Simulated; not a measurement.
Candidate structures and what became of them. C2H8Cl2Si2, drawn as C[SiH2][Si@H](Cl)CCl. Multiplicity 1 throughout.

Atoms are numbered as in this geometry, which each start damages in one way:

```xyz
14

C     -2.4477     0.3567    -0.0905
Si    -0.8993    -0.6213     0.2667
Si     0.8878     0.6121    -0.2557
Cl     0.8009     1.1193    -2.2846
C      2.4481    -0.3601     0.0733
Cl     2.5935    -0.6909     1.8146
H     -2.4453     1.2860     0.5153
H     -2.4791     0.6176    -1.1683
H     -3.3374    -0.2527     0.1691
H     -0.8536    -0.9678     1.6947
H     -0.8960    -1.8497    -0.5408
H      0.8911     1.8393     0.5541
H      3.3256     0.2295    -0.2627
H      2.4114    -1.3180    -0.4850
```
Charge 0, spin multiplicity 1.

A. all coordinates scaled by 1.40
B. all coordinates scaled by 0.85
C. positions of C1 and Si3 exchanged
D. all coordinates scaled by 1.20
E. H10 moved onto C5
F. bond C1-H8 stretched by 0.5 A

Question: Say which proposals end with the intended bond graph after optimisation with PBE0/def2-TZVP, restricted.

Answer: A, B, D, E, F. The others end as: C → [SiH3][SiH2][C@H](Cl)CCl.

```
   first stationary point  ΔE (kcal/mol)
-  ----------------------  -------------
A                 minimum            0.0
B                 minimum            0.0
C                 minimum           47.4
D                 minimum            0.0
E                 minimum            0.0
F                 minimum            0.0
```

ΔE is the electronic energy of the final structure above the lowest one found. Bonds are judged by distance (1.2 times the sum of covalent radii, 1.32 for bridging hydrogen, 1.5 where pieces are held stiffly; atoms across a flat four-ring of two O, N, S or halogen bridges, and doubly bridged s-block atoms, are not joined). An optimiser finds the nearest stationary point, so a lower structure may exist.
